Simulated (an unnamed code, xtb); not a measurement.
One start, two levels: H8O3Si3 (intended: SMILES O[SiH](O)[Si@H](O)[SiH3]), all coordinates scaled by 0.85.

```xyz
14

O      1.5777    -0.3526     1.3337
Si     0.5186    -1.0314     0.5950
O     -0.1760    -1.9605     1.4797
Si    -0.7125     0.2509    -0.0722
O     -1.7702    -0.4265    -0.8136
Si     0.2044     1.4445    -1.2266
H      1.9854     0.1003     0.7530
H      1.0153    -1.6621    -0.3630
H     -0.4757    -1.4793     2.1019
H     -1.2088     0.8891     0.8810
H     -2.1763    -0.8831    -0.2348
H      1.1129     2.0184    -0.5886
H      0.7035     0.7998    -2.1737
H     -0.5984     2.2926    -1.6716
```
Charge 0, spin multiplicity 1.

With GFN2-xTB (xtb) the first stationary point (very flat minimum (lowest mode 9 cm⁻¹; its symmetry is not resolved)) lies 359.1 kcal/mol below the start; the intended bonds are there; point group C1.

What does B3LYP (VWN5)/def2-TZVP, restricted as run in the unnamed code give from the same start?

The same connectivity: the first stationary point (minimum) lies 302.3 kcal/mol below the start; the intended bonds are there; point group C1.
Distances (Å): O1–Si2 1.656, O1–H7 0.961, Si2–O3 1.650, Si2–Si4 2.373, Si2–H8 1.482, O3–H9 0.962, Si4–O5 1.668, Si4–Si6 2.354, Si4–H10 1.496, O5–H11 0.961, Si6–H12 1.489, Si6–H13 1.484, Si6–H14 1.483; angles (°): Si2–O1–H7 119.9, O1–Si2–O3 107.3, O1–Si2–Si4 110.4, O1–Si2–H8 111.7, O3–Si2–Si4 111.4, O3–Si2–H8 103.8, Si4–Si2–H8 112.0, Si2–O3–H9 117.8, Si2–Si4–O5 111.9, Si2–Si4–Si6 113.1, Si2–Si4–H10 107.0, O5–Si4–Si6 106.5, O5–Si4–H10 110.8, Si6–Si4–H10 107.5 (the first ones only).  Bonds are judged by distance (1.2 times the sum of covalent radii, 1.32 for bridging hydrogen, 1.5 where pieces are held stiffly; atoms across a flat four-ring of two O, N, S or halogen bridges, and doubly bridged s-block atoms, are not joined).
